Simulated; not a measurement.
Trial structure: [digermane]+ (intended: bonds 1 Ge–Ge, 6 Ge–H), torsions set: H3-Ge1-Ge2-H6 = 120 deg.

```xyz
8

Ge    -1.1724     0.1226    -0.0231
Ge     1.1755    -0.1142     0.0174
H     -1.8251    -0.6996    -1.0931
H     -1.6290     1.5300    -0.2513
H     -1.8189    -0.3103     1.2574
H      1.9012     1.1782    -0.2074
H      1.6876    -1.0613    -1.0239
H      1.6812    -0.6454     1.3240
```
Charge +1, spin multiplicity 2.

### Question
Describe the outcome of relaxing it with PBE/def2-TZVP, unrestricted.

### Answer
After 29 energy evaluations the energy has fallen by 34.5 kcal/mol and the intended bonds are there. Nearly all of this drop comes while the cation is still eclipsed, as the Ge–Ge bond lengthens and the GeH3 groups flatten; the rotation adds little. The end point (D3d): minimum. The set torsions now read 60°.

Final geometry:
```xyz
8

Ge    -1.4018     0.1391    -0.0240
Ge     1.4016    -0.1391     0.0240
H     -1.5920    -0.0980    -1.5289
H     -1.4602     1.5799     0.5030
H     -1.7248    -1.0079     0.9442
H      1.7249     1.0069    -0.9452
H      1.4603    -1.5804    -0.5017
H      1.5922     0.0994     1.5286
```

At the end point <S²> = 0.75. Bonds are judged by distance (1.2 times the sum of covalent radii, 1.32 for bridging hydrogen, 1.5 where pieces are held stiffly; atoms across a flat four-ring of two O, N, S or halogen bridges, and doubly bridged s-block atoms, are not joined).
